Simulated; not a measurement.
Question: Coulomb parameter of the 5f shell of the mendelevium ion Md2+ in the model configuration [Rn] 5f11.5 7p1.5, as a second difference U = [E(n + 0.25) + E(n - 0.25) - 2 E(n)] / (0.25)^2 with all orbitals relaxed. "Bare": the charge of the atom changes with n. "Screened": the 7p shell takes up the change at fixed total charge, which measures U(5f,5f) + U(7p,7p) - 2 U(5f,7p). Method: scalar-relativistic Kohn-Sham, SCAN, spin-unpolarised, spherical densities, finite nucleus; meta-GGA in the generalised Kohn-Sham scheme; Fermi nuclear charge, rms radius 5.89 fm (estimated from 0.836 A^(1/3) + 0.57 fm); computed with a radial shooting solver on a logarithmic mesh with Libxc functionals. Estimate both.

Answer: U(bare) = 15.527 eV, U(screened by 7p) = 6.536 eV, against the Slater integral F0(5f,5f) = 24.335 eV with frozen orbitals.

Timing: 5 timed runs behind this needed 0.18 to 0.19 s of wall time each (median 0.18 s), on one thread (processor not recorded).
